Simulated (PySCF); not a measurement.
**`CC(=S)[C@H](C)[C@H](C)F`, C₆H₁₁FS**

Molfile (atoms numbered from 1):
```
C6H11FS
     RDKit          3D

 19 18  0  0  0  0  0  0  0  0999 V2000
    2.0692    0.4320   -1.0873 C   0  0  0  0  0  0  0  0  0  0  0  0
    1.4019    0.7664    0.1945 C   0  0  0  0  0  0  0  0  0  0  0  0
    1.9117    2.0003    1.1235 S   0  0  0  0  0  0  0  0  0  0  0  0
    0.1851   -0.0168    0.6082 C   0  0  2  0  0  0  0  0  0  0  0  0
    0.2835   -1.5069    0.2835 C   0  0  0  0  0  0  0  0  0  0  0  0
   -1.0544    0.6328   -0.0516 C   0  0  2  0  0  0  0  0  0  0  0  0
   -2.3740    0.1112    0.4926 C   0  0  0  0  0  0  0  0  0  0  0  0
   -1.0188    0.4046   -1.4156 F   0  0  0  0  0  0  0  0  0  0  0  0
    2.8386    1.1645   -1.3170 H   0  0  0  0  0  0  0  0  0  0  0  0
    1.3359    0.4038   -1.8935 H   0  0  0  0  0  0  0  0  0  0  0  0
    2.5277   -0.5557   -1.0294 H   0  0  0  0  0  0  0  0  0  0  0  0
    0.0563    0.1171    1.6870 H   0  0  0  0  0  0  0  0  0  0  0  0
    0.2188   -1.6756   -0.7880 H   0  0  0  0  0  0  0  0  0  0  0  0
    1.2252   -1.9078    0.6504 H   0  0  0  0  0  0  0  0  0  0  0  0
   -0.5231   -2.0494    0.7693 H   0  0  0  0  0  0  0  0  0  0  0  0
   -0.9954    1.7230    0.0682 H   0  0  0  0  0  0  0  0  0  0  0  0
   -2.4186    0.2677    1.5659 H   0  0  0  0  0  0  0  0  0  0  0  0
   -2.4833   -0.9474    0.2744 H   0  0  0  0  0  0  0  0  0  0  0  0
   -3.1960    0.6454    0.0220 H   0  0  0  0  0  0  0  0  0  0  0  0
  1  2  1  0
  2  3  2  0
  2  4  1  0
  4  5  1  0
  4  6  1  0
  6  7  1  0
  6  8  1  0
  1  9  1  0
  1 10  1  0
  1 11  1  0
  4 12  1  1
  5 13  1  0
  5 14  1  0
  5 15  1  0
  6 16  1  6
  7 17  1  0
  7 18  1  0
  7 19  1  0
M  END
```

Computed with PySCF, TDDFT CAM-B3LYP/def2-SVPD circular dichroism and optical rotation, one conformer, gas phase. Geometry: GFN2-xTB.

The molecule is flexible and this is one conformer; a measurement averages over conformers. States above about 7.7 eV (minus the energy of the highest occupied orbital) lie near or above the ionisation threshold and depend on the basis.

Stereocentres: C4 R, C6 S.

(1) Give the optical rotatory dispersion at 633, 589.3 nm.

Results:

(1) [α] in deg dm⁻¹ (g/mL)⁻¹:
```csv
λ (nm),origin-invariant length gauge,modified velocity gauge,length gauge (centre of mass),isotropic polarisability (au)
633,+466.9,+495.5,+468.0,97.1
589.3,+708.7,+752.1,+710.0,97.6
```

The shortest wavelength is close to the first absorption, where this undamped response comes out too large.

And for the mirror image at 589.3 nm?

-708.7 deg dm⁻¹ (g/mL)⁻¹ (origin-invariant length gauge): the same size and the opposite sign.

What is the molar rotation [Φ] = [α]·M/100 of the geometry above at 589.3 nm?

With M = 134.21 g/mol, +951.2 deg cm² dmol⁻¹ (origin-invariant length gauge).

The first excitation lies at 2.55 eV (487 nm) with R = +5.6 × 10⁻⁴⁰ esu² cm² (velocity form).

Run time: the PySCF run behind this (19 atoms in its input) needed 5 min (wall time) on one thread of Arm Neoverse V1, with a peak memory of 1.2 GiB. The host was shared with other jobs, which can slow a run.
